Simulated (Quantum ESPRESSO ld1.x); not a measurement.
Input (ld1.x (Quantum ESPRESSO 7.5)):

```
 &input
    zed=88.0,
    iswitch=1,
    rel=2,
    dft='REVPBE',
    config='[Kr] 4d10 4f11',
    rel_dist='average',
    verbosity='high',
    lsmall=.true.,
    prefix='ld1',
    max_out_wfc=37,
    file_charge='ld1.rho',
 /
```

Command: `OMP_NUM_THREADS=1 ld1.x < ld1.in > ld1.out`

Output:

```
     Program LD1 v.7.5 starts

     --------------------------- All-electron run ----------------------------

     dirac relativistic calculation

     atomic number is 88.00
     dft =REVPBE   lsd =0 sic =0 latt =0  beta=0.20 tr2=1.0E-14
     Exchange-correlation= REVPBE
                           (   1   4   4   4   0   0   0)
     mesh =2137 r(mesh) = 100.55081 a.u. xmin = -8.00 dx = 0.00800
     1 Ry =  13.60569312 eV, c = 137.03599908

     n l j   nl                  e(Ry)          e(Ha)          e(eV)
     Spin orbit split results
     1 0 0.5 1S 1( 2.00)   -7718.904450816   -3859.452225408-105021.0452035
     2 0 0.5 2S 1( 2.00)   -1475.759910082    -737.879955041 -20078.7364598
     2 1 0.5 2P 1( 2.00)   -1423.436077322    -711.718038661 -19366.8344482
     2 1 1.5 2P 1( 4.00)   -1197.129469104    -598.564734552 -16287.7761851
     3 0 0.5 3S 1( 2.00)    -418.732634933    -209.366317467  -5697.1477315
     3 1 0.5 3P 1( 2.00)    -395.118773073    -197.559386536  -5375.8647736
     3 1 1.5 3P 1( 4.00)    -343.365415783    -171.682707891  -4671.7244762
     4 0 0.5 4S 1( 2.00)    -152.494518473     -76.247259237  -2074.7936213
     4 1 0.5 4P 1( 2.00)    -141.971111669     -70.985555835  -1931.6153777
     4 1 1.5 4P 1( 4.00)    -128.079030866     -64.039515433  -1742.6039895
     3 2 1.5 3D 1( 4.00)    -305.633940453    -152.816970227  -4158.3616018
     3 2 2.5 3D 1( 6.00)    -294.883879405    -147.441939702  -4012.0995701
     4 2 1.5 4D 1( 4.00)    -111.204330198     -55.602165099  -1513.0119906
     4 2 2.5 4D 1( 6.00)    -108.528773311     -54.264386656  -1476.6091847
     4 3 2.5 4F 1( 4.71)     -86.660810472     -43.330405236  -1179.0803931
     4 3 3.5 4F 1( 6.29)     -85.942820956     -42.971410478  -1169.3116480
     Averaged results
     1 0     1S 1( 2.00)   -7718.904450816   -3859.452225408-105021.0452035
     2 0     2S 1( 2.00)   -1475.759910082    -737.879955041 -20078.7364598
     2 1     2P 1( 6.00)   -1272.565005177    -636.282502588 -17314.1289395
     3 0     3S 1( 2.00)    -418.732634933    -209.366317467  -5697.1477315
     3 1     3P 1( 6.00)    -360.616534879    -180.308267440  -4906.4379086
     4 0     4S 1( 2.00)    -152.494518473     -76.247259237  -2074.7936213
     4 1     4P 1( 6.00)    -132.709724467     -66.354862234  -1805.6077855
     3 2     3D 1(10.00)    -299.183903824    -149.591951912  -4070.6043828
     4 2     4D 1(10.00)    -109.598996066     -54.799498033  -1491.1703071
     4 3     4F 1(11.00)     -86.250530748     -43.125265374  -1173.4982531

     final scf error:  9.6E-15 reached in  30 iterations

     Etot =  -49169.443992 Ry,  -24584.721996 Ha, -668984.365988 eV

     Ekin =   59124.472590 Ry,   29562.236295 Ha,  804429.430123 eV
     Encl = -121738.620766 Ry,  -60869.310383 Ha,-1656338.315364 eV
     Eh   =   14253.200462 Ry,    7126.600231 Ha,  193924.671506 eV
     Exc  =    -808.496278 Ry,    -404.248139 Ha,  -11000.152254 eV

     normalization and overlap integrals

     s(1S/1S) =  1.000000  <r> =   0.0145  <r2> =    0.0003  r(max) =   0.0088
     LC norm =  0.88488291 + SC norm =  0.11511709 =  1.00000000
     s(1S/2S) = -0.000000
     s(1S/3S) = -0.000000
     s(1S/4S) =  0.000000
     s(2S/2S) =  1.000000  <r> =   0.0604  <r2> =    0.0044  r(max) =   0.0515
     LC norm =  0.97310081 + SC norm =  0.02689919 =  1.00000000
     s(2S/3S) =  0.000000
     s(2S/4S) =  0.000000
     s(2P/2P) =  1.000000  <r> =   0.0492  <r2> =    0.0031  r(max) =   0.0380
     LC norm =  0.97300721 + SC norm =  0.02699279 =  1.00000000
     s(2P/3P) =  0.000000
     s(2P/4P) =  0.000000
     s(2P/2P) =  1.000000  <r> =   0.0589  <r2> =    0.0042  r(max) =   0.0457
     LC norm =  0.97679266 + SC norm =  0.02320734 =  1.00000000
     s(2P/3P) =  0.000000
     s(2P/4P) =  0.000000
     s(3S/3S) =  1.000000  <r> =   0.1568  <r2> =    0.0283  r(max) =   0.1458
     LC norm =  0.99080115 + SC norm =  0.00919885 =  1.00000000
     s(3S/4S) =  0.000000
     s(3P/3P) =  1.000000  <r> =   0.1477  <r2> =    0.0255  r(max) =   0.1357
     LC norm =  0.99085760 + SC norm =  0.00914240 =  1.00000000
     s(3P/4P) =  0.000000
     s(3P/3P) =  1.000000  <r> =   0.1651  <r2> =    0.0317  r(max) =   0.1518
     LC norm =  0.99195929 + SC norm =  0.00804071 =  1.00000000
     s(3P/4P) =  0.000000
     s(4S/4S) =  1.000000  <r> =   0.3372  <r2> =    0.1283  r(max) =   0.3220
     LC norm =  0.99659575 + SC norm =  0.00340425 =  1.00000000
     s(4P/4P) =  1.000000  <r> =   0.3355  <r2> =    0.1279  r(max) =   0.3194
     LC norm =  0.99668875 + SC norm =  0.00331125 =  1.00000000
     s(4P/4P) =  1.000000  <r> =   0.3676  <r2> =    0.1531  r(max) =   0.3516
     LC norm =  0.99708634 + SC norm =  0.00291366 =  1.00000000
     s(3D/3D) =  1.000000  <r> =   0.1427  <r2> =    0.0239  r(max) =   0.1175
     LC norm =  0.99207403 + SC norm =  0.00792597 =  1.00000000
     s(3D/4D) =  0.000000
     s(3D/3D) =  1.000000  <r> =   0.1478  <r2> =    0.0255  r(max) =   0.1223
     LC norm =  0.99235733 + SC norm =  0.00764267 =  1.00000000
     s(3D/4D) = -0.000000
     s(4D/4D) =  1.000000  <r> =   0.3623  <r2> =    0.1507  r(max) =   0.3378
     LC norm =  0.99726977 + SC norm =  0.00273023 =  1.00000000
     s(4D/4D) =  1.000000  <r> =   0.3716  <r2> =    0.1583  r(max) =   0.3460
     LC norm =  0.99736650 + SC norm =  0.00263350 =  1.00000000
     s(4F/4F) =  1.000000  <r> =   0.3536  <r2> =    0.1443  r(max) =   0.2925
     LC norm =  0.99766609 + SC norm =  0.00233391 =  1.00000000
     s(4F/4F) =  1.000000  <r> =   0.3578  <r2> =    0.1475  r(max) =   0.2972
     LC norm =  0.99770451 + SC norm =  0.00229549 =  1.00000000

     LC charge = 56.34550821 + SC charge =  0.65449179 = 57.00000000

     ------------------------ End of All-electron run ------------------------
```

Run on one thread of a shared host, so times are rough (Intel(R) Xeon(R) Processor @ 2.60GHz): 0.84 s of CPU time, 0.87 s wall, 30 iterations on 2137 mesh points.
